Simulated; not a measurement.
Results at the PBE0-D4/def2-TZVP geometry: HOMO–LUMO gap (B3LYP/def2-TZVPP) 5.71 eV; LUMO energy (ωB97M-V/def2-TZVPP) 1.13 eV; ideal-gas entropy at 298 K and 1 bar (rigid rotor, harmonic PBE0-D4/def2-TZVP) 350 J/(mol·K).

Each molecule was computed in one conformer, which needn't be the lowest.

Which molecule gave them?
A. `[GaH2][NH][SiH2][SiH2][GeH3]`
B. `B[C](=C)[AlH][F]`
C. `F[SiH]([SiH3])S`
D. `O[SiH]1CO[AsH]1`

D. The others give `B[C](=C)[AlH][F]`: 5.15, -0.39, 360; `F[SiH]([SiH3])S`: 7.01, 1.34, 353; `[GaH2][NH][SiH2][SiH2][GeH3]`: 5.93, 0.85, 441.

B3LYP here is the variant with VWN-RPA as its local correlation; programs differ in this.

Wall-clock times of runs on species here: PBE0-D4/def2-TZVP vibrational analysis (4 runs), 2.1 to 2.5 min each. They ran on 2 to 4 threads of various AMD EPYC, Arm Neoverse and Intel Xeon processors, plus one NVIDIA H100 GPU for one of the runs. Shared hosts and GPUs; development build.
